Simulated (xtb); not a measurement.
xtb input (GFN2-xTB):

```bash
xtb mol.xyz --gfn 2 --sp --chrg 1 --uhf 1
```
mol.xyz:
```
5

Sn     0.25472308     0.15056357     0.04465241
O      0.04081424    -1.77867820    -0.07388488
H      0.80209141    -2.37699009     0.01244254
O     -1.52401348     0.90197804    -0.18611675
H     -1.67265168     1.86241301    -0.16504987
```

Output:

```
           -------------------------------------------------
          |                Calculation Setup                |
           -------------------------------------------------

           -------------------------------------------------
          |                 G F N 2 - x T B                 |
           -------------------------------------------------

        Reference                      10.1021/acs.jctc.8b01176
      * Hamiltonian:
        H0-scaling (s, p, d)           1.850000    2.230000    2.230000
        zeta-weighting                 0.500000
      * Dispersion:
        s8                             2.700000
        a1                             0.520000
        a2                             5.000000
        s9                             5.000000
      * Repulsion:
        kExp                           1.500000    1.000000
        rExp                           1.000000
      * Coulomb:
        alpha                          2.000000
        third order                    shell-resolved
        anisotropic                    true
        a3                             3.000000
        a5                             4.000000
        cn-shift                       1.200000
        cn-exp                         4.000000
        max-rad                        5.000000

          ...................................................
          :                      SETUP                      :
          :.................................................:
          :  # basis functions                  20          :
          :  # atomic orbitals                  19          :
          :  # shells                            9          :
          :  # electrons                        17          :
          :  max. iterations                   250          :
          :  Hamiltonian                  GFN2-xTB          :
          :  restarted?                      false          :
          :  GBSA solvation                  false          :
          :  PC potential                    false          :
          :  electronic temp.          300.0000000     K    :
          :  accuracy                    1.0000000          :
          :  -> integral cutoff          0.2500000E+02      :
          :  -> integral neglect         0.1000000E-07      :
          :  -> SCF convergence          0.1000000E-05 Eh   :
          :  -> wf. convergence          0.1000000E-03 e    :
          :  Broyden damping             0.4000000          :
          :  net charge                          1          :
          :  unpaired electrons                  1          :
          ...................................................

 iter      E             dE          RMSdq      gap      omega  full diag
   1     -0.3089529 -0.308953E+00  0.583E+01    0.49       0.0  T
   2     -5.2616593 -0.495271E+01  0.466E+01    0.56       1.0  T
   3     -9.3917674 -0.413011E+01  0.218E+01    9.39       1.0  T
   4    -10.3523385 -0.960571E+00  0.118E+01    8.55       1.0  T
   5    -10.4185134 -0.661748E-01  0.109E+01    8.47       1.0  T
   6    -10.8009156 -0.382402E+00  0.854E+00    5.26       1.0  T
   7    -10.8036709 -0.275527E-02  0.813E+00    5.33       1.0  T
   8    -10.7886006  0.150703E-01  0.108E+01    5.03       1.0  T
   9    -10.8057975 -0.171969E-01  0.130E+00    5.91       1.0  T
  10    -10.7984117  0.738582E-02  0.252E+00    6.11       1.0  T
  11    -10.8079506 -0.953891E-02  0.558E-01    5.78       1.0  T
  12    -10.8090858 -0.113523E-02  0.128E+00    5.51       1.0  T
  13    -10.8093669 -0.281138E-03  0.559E-01    5.55       1.0  T
  14    -10.8094389 -0.719530E-04  0.167E-02    5.59       2.7  T
  15    -10.8094382  0.683825E-06  0.543E-02    5.59       1.0  T
  16    -10.8094406 -0.237601E-05  0.115E-02    5.59       3.9  T
  17    -10.8094407 -0.914126E-07  0.845E-04    5.58      52.9  T
  18    -10.8094407  0.666809E-10  0.102E-03    5.58      43.9  T
  19    -10.8094407  0.144172E-08  0.203E-03    5.58      22.1  T
  20    -10.8094407 -0.190660E-08  0.117E-04    5.58     382.6  T

   *** convergence criteria satisfied after 20 iterations ***

         #    Occupation            Energy/Eh            Energy/eV
      -------------------------------------------------------------
         1        2.0000           -1.1397203             -31.0134
       ...           ...                  ...                  ...
         3        2.0000           -0.9030280             -24.5726
         4        2.0000           -0.7917274             -21.5440
         5        2.0000           -0.7908337             -21.5197
         6        2.0000           -0.7370896             -20.0572
         7        2.0000           -0.7282405             -19.8164
         8        2.0000           -0.7218785             -19.6433
         9        1.0000           -0.6722117             -18.2918 (HOMO)
        10                         -0.4669804             -12.7072 (LUMO)
        11                         -0.4181368             -11.3781
        12                         -0.3993858             -10.8678
        13                         -0.3934096             -10.7052
        14                         -0.3706222             -10.0851
       ...                                ...                  ...
        19                          0.1277419               3.4760
      -------------------------------------------------------------
                  HL-Gap            0.2052313 Eh            5.5846 eV
             Fermi-level           -0.6333203 Eh          -17.2335 eV

 SCC (total)                   0 d,  0 h,  0 min,  0.005 sec
 SCC setup                      ...        0 min,  0.000 sec (  1.625%)
 Dispersion                     ...        0 min,  0.000 sec (  0.529%)
 classical contributions        ...        0 min,  0.000 sec (  0.299%)
 integral evaluation            ...        0 min,  0.001 sec ( 10.863%)
 iterations                     ...        0 min,  0.004 sec ( 68.563%)
 molecular gradient             ...        0 min,  0.001 sec ( 16.330%)
 printout                       ...        0 min,  0.000 sec (  1.566%)

         :::::::::::::::::::::::::::::::::::::::::::::::::::::
         ::                     SUMMARY                     ::
         :::::::::::::::::::::::::::::::::::::::::::::::::::::
         :: total energy             -10.775651585666 Eh    ::
         :: gradient norm              0.025336677982 Eh/a0 ::
         :: HOMO-LUMO gap              5.584627456628 eV    ::
         ::.................................................::
         :: SCC energy               -10.809440932243 Eh    ::
         :: -> isotropic ES            0.091175225377 Eh    ::
         :: -> anisotropic ES         -0.006647316923 Eh    ::
         :: -> anisotropic XC         -0.002186121191 Eh    ::
         :: -> dispersion             -0.001583991100 Eh    ::
         :: repulsion energy           0.033789346577 Eh    ::
         :: add. restraining           0.000000000000 Eh    ::
         :: total charge               1.000000000000 e     ::
         :::::::::::::::::::::::::::::::::::::::::::::::::::::

           -------------------------------------------------
          |                Property Printout                |
           -------------------------------------------------

    * Orbital Energies and Occupations

         #    Occupation            Energy/Eh            Energy/eV
      -------------------------------------------------------------
         1        2.0000           -1.1397203             -31.0134
         2        2.0000           -0.9173624             -24.9627
         3        2.0000           -0.9030280             -24.5726
         4        2.0000           -0.7917274             -21.5440
         5        2.0000           -0.7908337             -21.5197
Note: The following floating-point exceptions are signalling: IEEE_UNDERFLOW_FLAG IEEE_DENORMAL
normal termination of xtb
         6        2.0000           -0.7370896             -20.0572
         7        2.0000           -0.7282405             -19.8164
         8        2.0000           -0.7218785             -19.6433
         9        1.0000           -0.6722117             -18.2918 (HOMO)
        10                         -0.4669804             -12.7072 (LUMO)
        11                         -0.4181368             -11.3781
        12                         -0.3993858             -10.8678
        13                         -0.3934096             -10.7052
        14                         -0.3706222             -10.0851
        15                         -0.3483954              -9.4803
        16                         -0.2795014              -7.6056
        17                         -0.1357938              -3.6951
        18                          0.0904512               2.4613
        19                          0.1277419               3.4760
      -------------------------------------------------------------
                  HL-Gap            0.2052313 Eh            5.5846 eV
             Fermi-level           -0.6333203 Eh          -17.2335 eV

     #   Z          covCN         q      C6AA      α(0)
     1  50 Sn       1.561     0.692   427.264    44.522
     2   8 O        1.577    -0.269    18.518     5.807
     3   1 H        0.811     0.423     0.444     1.046
     4   8 O        1.577    -0.269    18.518     5.807
     5   1 H        0.811     0.423     0.444     1.046

 Mol. C6AA /au·bohr⁶  :        905.537779
 Mol. C8AA /au·bohr⁸  :      74009.477381
 Mol. α(0) /au        :         58.227239

Wiberg/Mayer (AO) data.
largest (>0.10) Wiberg bond orders for each atom

 ---------------------------------------------------------------------------
     #   Z sym  total        # sym  WBO       # sym  WBO       # sym  WBO
 ---------------------------------------------------------------------------
     1  50 Sn   2.460 --     2 O    1.199     4 O    1.199
     2   8 O    2.298 --     1 Sn   1.199     3 H    0.787     4 O    0.309
     3   1 H    0.821 --     2 O    0.787
     4   8 O    2.298 --     1 Sn   1.199     5 H    0.787     2 O    0.309
     5   1 H    0.821 --     4 O    0.787
 ---------------------------------------------------------------------------

Topologies differ in total number of bonds
Writing topology from bond orders to xtbtopo.mol

molecular dipole:
                 x           y           z       tot (Debye)
 q only:        0.391       0.231       0.069
   full:        1.299       0.768       0.228       3.880
molecular quadrupole (traceless):
                xx          xy          yy          xz          yz          zz
 q only:       -1.883      -9.150       8.442       0.286      -0.686      -6.559
  q+dip:       -1.783      -9.598       9.055       0.389      -0.692      -7.272
   full:       -2.609      -8.604       7.068      -0.119      -0.764      -4.459

           -------------------------------------------------
          | TOTAL ENERGY              -10.775651585666 Eh   |
          | GRADIENT NORM               0.025336677982 Eh/α |
          | HOMO-LUMO GAP               5.584627456628 eV   |
           -------------------------------------------------

------------------------------------------------------------------------
------------------------------------------------------------------------
 total:
 SCF:
```
